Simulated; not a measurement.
Start from `OC(O)(F)Cl` and change one element to get `[OH][Ge]([OH])([F])[Cl]`.

PBE0-D4/def2-TZVP geometries, multiplicity 1. Each molecule was computed in one conformer, which needn't be the lowest.

Scalar relativity is left out up to krypton.

```
                               property  `OC(O)(F)Cl`
   HOMO–LUMO gap (PBE0/def2-TZVPP) / eV          9.44
     HOMO energy (PBE0/def2-TZVPP) / eV         -9.04
  LUMO energy (ωB97M-V/def2-TZVPP) / eV          2.04
HOMO–LUMO gap (ωB97M-V/def2-TZVPP) / eV         13.45
  HOMO–LUMO gap (B3LYP/def2-TZVPP) / eV          8.80
      LUMO energy (PBE/def2-TZVPP) / eV         -0.73
```

Question: Give the same properties after the change, and the shifts. (An estimate is asked.)

Answer: the program gave:
```json
{"property": "HOMO–LUMO gap (PBE0/def2-TZVPP) / eV", "`[OH][Ge]([OH])([F])[Cl]`": "8.76", "shift": "-0.68"}
{"property": "HOMO energy (PBE0/def2-TZVPP) / eV", "`[OH][Ge]([OH])([F])[Cl]`": "-9.69", "shift": "-0.65"}
{"property": "LUMO energy (ωB97M-V/def2-TZVPP) / eV", "`[OH][Ge]([OH])([F])[Cl]`": "0.99", "shift": "-1.05"}
{"property": "HOMO–LUMO gap (ωB97M-V/def2-TZVPP) / eV", "`[OH][Ge]([OH])([F])[Cl]`": "13.01", "shift": "-0.44"}
{"property": "HOMO–LUMO gap (B3LYP/def2-TZVPP) / eV", "`[OH][Ge]([OH])([F])[Cl]`": "8.08", "shift": "-0.72"}
{"property": "LUMO energy (PBE/def2-TZVPP) / eV", "`[OH][Ge]([OH])([F])[Cl]`": "-1.98", "shift": "-1.25"}
```

With PBE0 the HOMO falls by 0.65 eV and the LUMO falls by 1.32 eV, so the gap narrows by about 0.67 eV. PBE moves the HOMO by -0.65 eV and ωB97M-V by -0.61 eV.

B3LYP here is the variant with VWN-RPA as its local correlation; programs differ in this.

Positive LUMOs are unbound, so they and the gaps depend on the basis.

Wall times of runs on species here (7 atoms): PBE0-D4/def2-TZVPP single point (2 runs), 3.4 to 3.7 s each on 2 threads; B97M-V/def2-TZVPP single point, 9 s on 2 threads; wB97M-V/def2-TZVPP single point (2 runs), 12 s each on 2 threads; PBE0-D4/def2-TZVP relaxation (2 runs), 31 to 36 s each on 2 threads, plus one NVIDIA H100 GPU for one of the runs; PBE0-D4/def2-TZVP vibrational analysis, 1.9 min on 2 threads. They ran on AMD EPYC 7R13 or Arm Neoverse V1. The hosts and some GPUs were shared with other jobs. The program was a development build.
